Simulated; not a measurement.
A nudged elastic band was laid between two geometries of GaH4N + H4Si (11 atoms, charge 0, multiplicity 1).

Level of theory: RKS PBE0-D4/def2-SVP.

| Quantity | Value |
| --- | --- |
| movable images | 7 |
| climbing image | yes |
| spring | 5.0 eV/Å² |
| optimiser | quadratic models (default) |
| start path | through a guess of the saddle point |
| force threshold | 0.05 eV/Å |
| iteration limit | 49 |
| end points | relaxed |

Initial state:

```xyz
11
Properties=species:S:1:pos:R:3
Ga 0.254 -0.127 0.554
N 0.004 -1.255 1.950
H -0.901 -1.580 2.265
H 0.749 -1.592 2.548
H 1.726 0.267 0.205
H -1.023 0.303 -0.246
Si -0.502 3.314 0.968
H -1.988 3.196 0.965
H -0.089 4.567 1.667
H 0.022 3.311 -0.428
H 0.080 2.146 1.710
```

Final state:

```xyz
11
Properties=species:S:1:pos:R:3
Ga 0.193 0.605 0.194
N -0.135 -0.218 2.171
H -0.838 -0.957 2.138
H 0.726 -0.626 2.535
H 1.729 0.252 0.053
H -0.842 -0.291 -0.600
Si -0.401 2.912 0.616
H -1.818 3.060 1.102
H 0.448 3.534 1.691
H -0.275 3.801 -0.586
H -0.454 0.478 2.846
```

Task: What changes between the two ends?

Result: Bonds broken: Si7–H11. Bonds formed: Ga1–Si7, N2–H11. GaH4N + H4Si becomes GaH8NSi.

Task: Give the energies along the band, and the barrier.

Result: It converged. The highest image is number 4 of 0 to 8, 26.3 kcal/mol above the first end and 44.6 kcal/mol above the last; the last end lies 18.4 kcal/mol below the first. A structure lower than the last end lies on the path between it and the top, so the climb from that side starts below the end, which may itself be a saddle point or a shallow side well. Neighbouring images differ by up to 1.6 eV, so the band resolves the path poorly. A vibrational analysis at the climbing image gives one clearly imaginary mode, 1348i cm⁻¹: a first-order saddle point. The orbitals stay closed-shell, which can raise the energy where a bond breaks towards radicals; this wasn't checked here.

```csv
image,path coordinate (Å),energy (kcal/mol),Si7–H11 (Å),Ga1–Si7 (Å),N2–H11 (Å)
0,0.00,0.0,1.50,3.55,3.41
1,0.78,0.2,1.50,3.56,3.15
2,1.56,0.9,1.50,3.47,2.81
3,2.34,5.0,1.51,3.19,2.32
4,3.12,26.3,1.81,2.76,1.47
5,4.04,-10.6,2.58,2.46,1.02
6,4.96,-18.5,3.23,2.42,1.02
7,5.88,-18.6,3.40,2.42,1.02
8,6.81,-18.4,3.30,2.42,1.02
```

Task: What is the geometry of the highest image?

Result: 
```xyz
11
Properties=species:S:1:pos:R:3
Ga 0.297 0.244 0.233
N -0.146 -0.330 2.048
H -0.963 -0.914 2.214
H 0.598 -0.581 2.695
H 1.824 0.480 0.002
H -0.823 -0.060 -0.812
Si -0.471 2.752 1.082
H -1.902 3.153 1.268
H 0.388 3.607 1.963
H -0.108 3.098 -0.337
H -0.363 1.100 1.803
```

The band took 28 iterations and roughly 25 core-minutes.

The run took 13 min on 2 threads of AMD EPYC 7R43 64-Core Processor (Zen 3), with other jobs on the host, peak memory 0.26 GiB.
